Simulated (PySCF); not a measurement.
Assigning NMR signals

Mapped SMILES: `[CH3:1][C@@H:2]1[O:3][CH2:4][CH2:5][C:6](=[O:7])[C@H:8]1[F:9]` (H(Xn): hydrogen on atom n). Ha(C4), Ha(C5) are cis to C1 on the ring; Hb(C4), Hb(C5) are trans to C1 on the ring.

How the numbers were obtained: geometry: PBE0-D3(BJ)/def2-SVP, NMR shieldings at PBE0/pcSseg-1/GIAO, in PySCF 2.14 (one averaged value for each set of equivalent atoms, single conformer, no solvent model, non-relativistic Hamiltonian).

Referencing at the same level of theory: TMS for ¹³C and ¹H.

Problem. Assign these signals to the numbered atoms. ¹³C{¹H} NMR (computed): δ 205.1 (C), 96.3 (CH), 79.9 (CH), 68.7 (CH2), 44.7 (CH2), 20.0 (CH3).

Solution. 
| δ (ppm) | atoms | environment | reason |
| --- | --- | --- | --- |
| 205.1 | C6 | ketone carbonyl carbon | the double bond to the heteroatom, with no lone-pair donor beside it, deshields it most |
| 96.3 | C8 | sp3 CH bonded to F, α to a carbonyl | the inductive effect lowers its shielding |
| 79.9 | C2 | sp3 CH bonded to O | the inductive effect lowers its shielding |
| 68.7 | C4 | sp3 CH2 bonded to O | the inductive effect lowers its shielding |
| 44.7 | C5 | sp3 CH2 α to a carbonyl | α to the electron-withdrawing carbonyl group |
| 20.0 | C1 | methyl carbon | a saturated carbon with 1 carbon neighbour and no heteroatom attached |

Problem. Assign these signals to the numbered atoms. ¹H NMR (500 MHz, computed): δ 4.09 (m, 1H), 4.08 (m, 1H), 3.41 (m, 1H), 3.12 (m, 1H), 2.44 (m, 1H), 2.05 (m, 1H), 1.45 (d, 3H).

Solution. 
4.09 → H(C8), hydrogen on an sp3 CH bonded to F, α to a carbonyl: its carbon carries F, an electronegative neighbour
4.08 → Ha(C4), hydrogen on an sp3 CH2 bonded to O: its carbon carries O, an electronegative neighbour
3.41 → Hb(C4), hydrogen on an sp3 CH2 bonded to O
3.12 → H(C2), hydrogen on an sp3 CH bonded to O: its carbon carries O, an electronegative neighbour
2.44 → Ha(C5), hydrogen on an sp3 CH2 α to a carbonyl: α to C=O
2.05 → Hb(C5), hydrogen on an sp3 CH2 α to a carbonyl
1.45 → H(C1), hydrogen on a methyl carbon

H(C8) and Ha(C4) lie closer than the usual error of such a calculation, so a measured spectrum could show them in the other order.

Splittings by ¹⁹F in the carbon and heteronuclear signals aren't shown, as no couplings were computed. Shifts are as computed. Against solution values, carbons near 30 ppm lie about +2 ppm off and those near 130 ppm about +5 ppm. Of 1211 compounds with measured shifts, 218 miss one by over three times the rms of a fit or turn the order of signals round; such compounds aren't used in these exercises. Multiplicities follow the n + 1 count of equivalent neighbours, as no J values were calculated; m marks all less simple cases, F and P coupling included.

Timing: the PBE0/pcSseg-1 NMR shielding run behind this (18 atoms in its input) took 52 s (wall time) on one thread of Arm Neoverse N1, with a peak memory of 0.94 GiB. The host was shared with other jobs.
